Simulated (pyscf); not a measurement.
# Ring opening by addition: `[O]1[SiH2][O][SiH2]1` + `[F][CH][F]` [doublet] → `[O][SiH2][O][SiH2][CH]([F])[F]` [doublet]

Gas phase, doublet surface, charge 0. Bonds broken: Si1–O2. Bonds formed: Si1–C10. PySCF, gas phase, ωB97X-D3(BJ)/def2-SVP geometries.

Transition state (Å):

```xyz
12

Si    -0.3728     0.3643     0.6485
O      0.7063     0.6021    -1.1506
Si    -0.2910    -0.6600    -1.7178
O     -1.0006    -0.9374    -0.2230
H      0.8172     0.1210     1.4921
H     -0.3525     1.6363    -0.2739
H      0.5853    -1.7576    -2.1925
H     -1.2912    -0.2615    -2.7343
F     -1.3966     1.8841     2.6296
C     -1.8125     0.8617     1.8223
F     -2.8749     1.3012     1.0886
H     -2.1680     0.0372     2.4706
```

One imaginary mode, 216i cm⁻¹; descent along it reached the two sides named, in the forms told below.

```csv
bond,change,reactant side (Å),saddle,product side
Si1–O2,breaks,1.704,2.111,3.7
Si1–C10,forms,2.9,1.923,1.910
```

Electronic energies relative to the separated reactants (kcal/mol):

```json
[
 {"level": "ωB97X-D3(BJ)/def2-TZVP", "barrier": "29.0", "reaction energy": "+17.1", "reverse barrier": "11.9"},
 {"level": "PBE/def2-TZVP", "barrier": "22.4", "reaction energy": "+18.9", "reverse barrier": "3.5"},
 {"level": "r²SCAN/def2-TZVP", "barrier": "26.4", "reaction energy": "+18.4", "reverse barrier": "8.0"},
 {"level": "B3LYP-D3(BJ)/def2-TZVP", "barrier": "27.5", "reaction energy": "+14.8", "reverse barrier": "12.7"},
 {"level": "PBE0-D3(BJ)/def2-TZVP", "barrier": "26.7", "reaction energy": "+17.2", "reverse barrier": "9.5"},
 {"level": "M06-2X/def2-TZVP", "barrier": "33.0", "reaction energy": "+18.6", "reverse barrier": "14.4"},
 {"level": "ωB97M-D3(BJ)/def2-TZVP", "barrier": "29.9", "reaction energy": "+16.8", "reverse barrier": "13.1"},
 {"level": "HF/def2-TZVP", "barrier": "47.0", "reaction energy": "+11.2", "reverse barrier": "35.7"}
]
```

With ωB97M-D3(BJ)/def2-TZVP energies and thermal terms (ideal gas, 1 atm, RRHO with modes under 100 cm⁻¹ raised to 100, one conformer, R ln 2 for chiral ones without a mode under 150 cm⁻¹), in kcal/mol:

```
T (K)   ΔH‡   ΔG‡     ΔH     ΔG
-----  ----  ----  -----  -----
298    29.7  41.0  +17.9  +27.6
600    30.3  52.2  +19.1  +37.0
900    31.0  63.0  +20.3  +45.6
1200   31.7  73.6  +21.5  +53.9
```

On the reactant side the descent ends in a loose complex of the intact ring and the radical (not fully relaxed), 3.8 kcal/mol under the separated species and 32.7 kcal/mol under the saddle at ωB97X-D3(BJ)/def2-TZVP. Cyclic H₄O₂Si₂ (SMILES O1[SiH2]O[SiH2]1) is a four-membered ring closed by Si–O bonds; the short Si···Si distance across it comes from the ring's shape. This is the saddle that the search found; another between the same sides may lie lower.
